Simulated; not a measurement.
Valence configurations of Bh I (all share [Rn]). All-electron calculation, Dirac Kohn-Sham, PBE, spin-unpolarised, spherical densities, finite nucleus; open shells fill j = l - 1/2 first; Fermi nuclear charge, rms radius 5.97 fm (estimated from 0.836 A^(1/3) + 0.57 fm). Program: a radial shooting solver on a logarithmic mesh with Libxc functionals. Order these by energy: 5f13.5 6d5.5 7s2; 5f14 6d7; 5f14 6d6 7s1; 5f14 6d5 7s1 7p1; 5f14 6d5 7s2; 5f13 6d5 7s2 7p1; 5f12 6d7 7s2; 5f14 6d4 7s2 7p1; 5f13 6d6 7s2; 5f14 6d5.5 7s1.5.

Answer. From the lowest, in eV above it: 5f14 6d5 7s2 0.000; 5f14 6d4 7s2 7p1 1.598; 5f14 6d5.5 7s1.5 1.832; 5f14 6d6 7s1 3.712; 5f14 6d5 7s1 7p1 4.916; 5f14 6d7 7.595; 5f13.5 6d5.5 7s2 15.354; 5f13 6d6 7s2 31.903; 5f13 6d5 7s2 7p1 34.341; 5f12 6d7 7s2 68.608. NIST lists [Rn] 5f14 6d5 7s2 as the ground configuration; this level of theory agrees among the configurations tried. The energies are those of spherical spin-averaged densities, not of single terms.

Time and hardware: 10 timed runs behind this took 0.31 to 0.54 s of wall time each (median 0.33 s), on one thread (processor not recorded).
